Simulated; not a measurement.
```yaml
crystal:
  periodic: [false, false, false]
  atoms:
    - {symbol: Li, position_ang: [-1.102941, -1.097484, -3.908586]}
    - {symbol: I, position_ang: [-1.649670, -1.642574, -1.299693]}
    - {symbol: Li, position_ang: [-1.164911, -1.162052, 1.429438]}
    - {symbol: I, position_ang: [-1.546589, -1.545055, 4.144066]}
    - {symbol: I, position_ang: [-1.547786, 1.549398, -4.142317]}
    - {symbol: Li, position_ang: [-1.163468, 1.166226, -1.427928]}
    - {symbol: I, position_ang: [-1.642191, 1.648172, 1.302338]}
    - {symbol: Li, position_ang: [-1.093848, 1.100526, 3.910361]}
    - {symbol: I, position_ang: [1.542515, -1.550529, -4.143055]}
    - {symbol: Li, position_ang: [1.160388, -1.165711, -1.428940]}
    - {symbol: I, position_ang: [1.643778, -1.648061, 1.299515]}
    - {symbol: Li, position_ang: [1.100167, -1.100293, 3.908454]}
    - {symbol: Li, position_ang: [1.097930, 1.096513, -3.910235]}
    - {symbol: I, position_ang: [1.646577, 1.643369, -1.302207]}
    - {symbol: Li, position_ang: [1.166704, 1.162295, 1.427476]}
    - {symbol: I, position_ang: [1.553334, 1.545260, 4.141313]}
basis:
  gaussian: {orbitals: def2-TZVP, initial_orbitals: start.molden}
hamiltonian: {xc: pbe0, dispersion: d4}
scf: {omitted_lower_state_checks: [starts]}
output: {forces: true, orbitals: {seedname: orbitals}}
```

The file start.molden holds the orbitals of an earlier run on this structure, at another level or in another basis.

```sh
$ dft run in.yaml --threads 4 --pin off --events-out ev --progress --plain --max-ram 6963MiB
```

Problem. Does this run fit into the memory that it is given?

Solution. No. It has 512 basis functions, and the program plans for 9 GiB where 7 GiB are given.

Time and hardware: the PBE0-D4/def2-TZVP single point behind this (16 atoms in its input) lasted 24 s of wall time on 4 threads of Arm Neoverse V2. The host was shared, and the program was a development build.
